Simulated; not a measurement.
A set of 12 reactions (ligand exchange), with CCSD(T)/CBS values in kJ/mol:

```tsv
reaction	ΔE
`OBCS[SiH3]` + `O[SiH2][SiH3]` → `OBO[SiH2][SiH3]` + `CS[SiH3]`	-134.8
`C[Se][In]([F])[F]` + `[SiH3][SeH]` → `C[Se][Se][SiH3]` + `[F][InH][F]`	82.1
`CO[SiH2]S[SiH2]Cl` + `[SiH3]S` → `CO[SiH2]S[SiH3]` + `S[SiH2]Cl`	-3.7
`O[SiH2]O[SiH2][SiH3]` + `OC=S` → `O[SiH2]OC=S` + `O[SiH2][SiH3]`	28.3
`F[SiH2][AlH2]` + `C=C=N` → `C=C=[N][AlH2]` + `F[SiH3]`	-133.1
`C[SiH](O)O[SiH](O)O` + `[NH2][GeH2][OH]` → `[OH][GeH2][NH][SiH](O)O` + `C[SiH](O)O`	42.0
`[AlH2][GeH3]` + H₂S → `[AlH2][SH]` + GeH₄	-95.3
`BC[SiH2]BO` + `C[NH][ZnH]` → `B[N](C)[ZnH]` + `C[SiH2]BO`	-141.4
`[CH3][GeH]([F])[GeH3]` + `N=C=O` → `[CH3][GeH]([F])[N]=C=O` + GeH₄	-34.2
`C=CS[SiH2]N` + `C[SiH2]O` → `C[SiH2]O[SiH2]N` + `C=CS`	-60.4
`OC1([SiH2]F)BC1` + `N[SiH](O)F` → `O[SiH](F)N[SiH2]F` + `OC1BC1`	-63.2
`[CH3][GaH]/[N]=C\[SiH3]` + `CSS` → `CSS[SiH3]` + `C=[N][GaH][CH3]`	-68.1
```

Calculated with an electronic-structure code (gas phase, PBE0-D4/def2-TZVP geometries, no zero-point term in ΔE). CBS: MP2 limit from def2 TZ/QZ plus the TZ coupled-cluster correction, frozen cores. This one scheme is used for every species. Functionals use def2-TZVPP. B3LYP here is the variant with VWN-RPA as its local correlation; programs differ in this. Elements past krypton have def2 core potentials. For Ga, Ge, In, Se outer-core shells are correlated without core-valence functions, which leaves a few kJ/mol of doubt a bond. Scalar relativity is left out up to krypton. One conformer a species, not always the lowest.

(1) Give the mean, mean absolute and largest difference (level minus CCSD(T)/CBS, kJ/mol) for: PBE-D4, r2SCAN-D4, PBE0-D4, ωB97X-V, ωB97M-V, B2PLYP, B3LYP, HF/def2-TZVPP, CCSD/def2-TZVPP, CCSD(T)/def2-TZVPP, HF/def2-QZVPP, MP2/def2-QZVPP, SCS-MP2/def2-QZVPP, CCSD/CBS(def2). (An estimate is asked.)

The largest T1 diagnostic in the set is 0.018, for `N=C=O` (customary mark 0.02).

CCSD(T)/CBS is a level of theory with its own doubt, and the functionals carry their triple-zeta basis error, so these figures describe this set and don't rank the functionals.

Answers

(1) The calculation gave: 
| level | mean | mean absolute | largest |
| --- | --- | --- | --- |
| PBE-D4 | 5.0 | 8.4 | 18.0 |
| r2SCAN-D4 | 0.3 | 2.3 | 4.5 |
| PBE0-D4 | 2.9 | 4.6 | 12.5 |
| ωB97X-V | -0.3 | 1.9 | -5.4 |
| ωB97M-V | -1.1 | 1.8 | -7.1 |
| B2PLYP | -2.3 | 3.0 | -9.2 |
| B3LYP | -0.7 | 3.1 | 5.9 |
| HF/def2-TZVPP | -7.2 | 11.9 | -25.7 |
| CCSD/def2-TZVPP | -1.8 | 2.8 | -7.0 |
| CCSD(T)/def2-TZVPP | -1.4 | 1.9 | -5.3 |
| HF/def2-QZVPP | -7.4 | 12.5 | -26.2 |
| MP2/def2-QZVPP | -3.1 | 3.6 | -17.6 |
| SCS-MP2/def2-QZVPP | -3.8 | 4.1 | -14.8 |
| CCSD/CBS(def2) | -0.3 | 1.5 | -4.3 |

Wall times of runs on species here (3 to 15 atoms): PBE-D4/def2-TZVPP single point (46 runs), 0.2 to 15 s each on 2 to 4 threads, plus one NVIDIA H100 GPU for 5 of the runs; wB97X-V/def2-TZVPP single point (46 runs), 0.45 to 12 s each on 2 to 4 threads, plus one NVIDIA H100 GPU for 5 of the runs; CCSD(T)/def2-TZVPP single point (44 runs), 0.3 s to 12 min each on 2 to 4 threads, plus one NVIDIA H100 GPU for 8 of the runs; PBE0-D4/def2-TZVP vibrational analysis (33 runs), 2.9 s to 5.4 min each on 2 to 4 threads. They ran on various AMD EPYC, Arm Neoverse and Intel Xeon processors (where recorded). Some hosts and some GPUs were shared, so the times are rough. The program was a development build.
